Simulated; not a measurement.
[closo-1-(NCS)B7H6]2- (CH₆B₇NS²⁻). The state is a singlet with charge -2. Geometry PBE-D4/def2-SVPD, basis def2-TZVPD.

```xyz
16

B     0.8882   -1.1516   -0.5196
B     0.6671   -0.8419    1.1101
B    -0.5203   -0.1008   -0.0510
B     0.3478    1.4865   -0.2348
B     0.3331    0.7884    1.2862
B     1.7060    0.3315    0.1689
B     0.6908    0.2875   -1.3508
H     1.1279   -2.2440   -1.0186
H     0.7167   -1.6681    2.0129
N    -1.9717   -0.3828   -0.1947
C    -3.1317   -0.6084   -0.3109
S    -4.7385   -0.9216   -0.4716
H     0.1227    2.6632   -0.4889
H     0.0954    1.3649    2.3403
H     2.9058    0.5644    0.2874
H     0.7608    0.4331   -2.5648
```

```
run  HOMO (eV)  LUMO (eV)
  A       1.73       4.65
  B       0.62       4.99
  C       2.71       4.50
  D       2.44       4.96
  E       2.57       4.51
  F       1.56       4.82
```

B3LYP takes the VWN-RPA correlation. A multiply charged anion in the gas phase is held together partly by the finite basis.

The runs used B3LYP, BHLYP, BLYP, PBE, PBE0, r2SCAN. Estimate which is which.

A B3LYP (20 % exact exchange); B BHLYP (50 % exact exchange); C BLYP (0 % exact exchange); D r2SCAN (0 % exact exchange); E PBE (0 % exact exchange); F PBE0 (25 % exact exchange). Exact exchange lowers occupied and raises empty levels; among semilocal functionals meta-GGAs tend to open the gap a little, and such runs are hard to tell apart. The gap grows from 1.79 eV (BLYP) to 4.37 eV (BHLYP). At B3LYP-D4/def2-TZVPD, BHLYP-D4/def2-TZVPD, BLYP-D4/def2-TZVPD, r2SCAN-D4/def2-TZVPD and others the highest occupied level of the charge -2 singlet lies above zero (up to 2.71 eV). The electron is either unbound and held by the finite basis, or the level is raised by self-interaction error.

Timing: 6 timed runs behind this (inputs of 16 atoms) took 18 to 36 s of wall time each (median 29 s), on 4 threads of Intel Xeon at 2.5 GHz. Among them: BLYP-D4/def2-TZVPD single point, 18 s; PBE-D4/def2-TZVPD single point, 21 s; r2SCAN-D4/def2-TZVPD single point, 24 s; B3LYP-D4/def2-TZVPD single point, 33 s; BHLYP-D4/def2-TZVPD single point, 36 s. Launch command: `dft run in.yaml --threads 4 --pin off --events-out ev --progress --plain --max-ram 4787MiB`. This isn't a like-for-like benchmark. The hosts were shared, so the times are rough. The program was a development build.
